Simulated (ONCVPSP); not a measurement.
## Building the ONCV potential for tellurium (Te) (BLYP, fully relativistic).

The input file (ONCVPSP 4.0.1):

```
# ATOM AND REFERENCE CONFIGURATION
# atsym  z   nc   nv     iexc    psfile
  Te 52.00    9    2  -106131      upf
#
#   n    l    f
    1    0    2.00
    2    0    2.00
    2    1    6.00
    3    0    2.00
    3    1    6.00
    3    2   10.00
    4    0    2.00
    4    1    6.00
    4    2   10.00
    5    0    1.00
    5    1    5.00
#
# PSEUDOPOTENTIAL AND OPTIMIZATION
# lmax
    2
#
#   l,   rc,      ep,       ncon, nbas, qcut
    0    1.45    0.00    5    9    5.50
    1    2.05    0.00    3    7    4.80
    2    1.90    0.07    3    7    4.90
#
# LOCAL POTENTIAL
# lloc, lpopt,  rc(5),   dvloc0
    4    5    1.15    0.00
#
# VANDERBILT-KLEINMAN-BYLANDER PROJECTORs
# l, nproj, debl
    0    2    1.20
    1    2    2.40
    2    2    3.80
#
# MODEL CORE CHARGE
# icmod, fcfact, rcfact
    3    5.75    1.40
#
# LOG DERIVATIVE ANALYSIS
# epsh1, epsh2, depsh
   -2.00    5.00    0.02
#
# OUTPUT GRID
# rlmax, drl
    6.00    0.01
#
# TEST CONFIGURATIONS
# ncnf
    4
# nvcnf
#   n    l    f
    2
    5    0    2.00
    5    1    4.00
#
    2
    5    0    2.00
    5    1    3.00
#
    2
    5    0    2.00
    5    1    2.00
#
    2
    5    0    1.00
    5    1    4.00
#
```

Command:

```bash
oncvpspr.x < Te.dat > Te.out
```

Output (shortened: citation, most of the input echo, consistency checks and plot data are left out):

```
ONCVPSP  (Optimized Norm-Conservinng Vanderbilt PSeudopotential)
relativistic version 4.0.1

#   n    l    f        energy (Ha)
    1    0    2.00    -1.1617515D+03
    2    0    2.00    -1.7813477D+02
    2    1    6.00    -1.5681990D+02    -1.6691206D+02
    3    0    2.00    -3.5477298D+01
    3    1    6.00    -2.8982842D+01    -3.0863307D+01
    3    2   10.00    -2.0447410D+01    -2.0840690D+01
    4    0    2.00    -6.0752727D+00
    4    1    6.00    -4.1311151D+00    -4.4893704D+00
    4    2   10.00    -1.5475654D+00    -1.6017169D+00
    5    0    1.00    -5.7798980D-01
    5    1    5.00    -2.2301588D-01    -2.5400862D-01

Reference configufation results
  iterations    23
  all-electron total energy (Ha)   -6.79711960D+03

Begin loop to  construct optimized pseudo wave functions
and semi-local pseudopoentials for all angular momenta

   Wellstate for l =  0  n =  6 kap= -1
     eigenvalue =   0.6220
     asymptotic potential =   1.1220
     half-point radius =  3.7900

Calculating optimized projector #   1

 for l=   0

    Fraction of norm inside rc  0.177031
    Optimizing pswf for qcut=   5.49 a_B^-1,  ecut=  15.08 Ha

optimize: ERROR ps0norm > uunorm, code will stop
```

The run stopped because the continuity conditions at rc already need more norm inside rc than the all-electron wave has, so norm conservation cannot be met.

The run took about 0.61 s on one core of a shared server CPU.
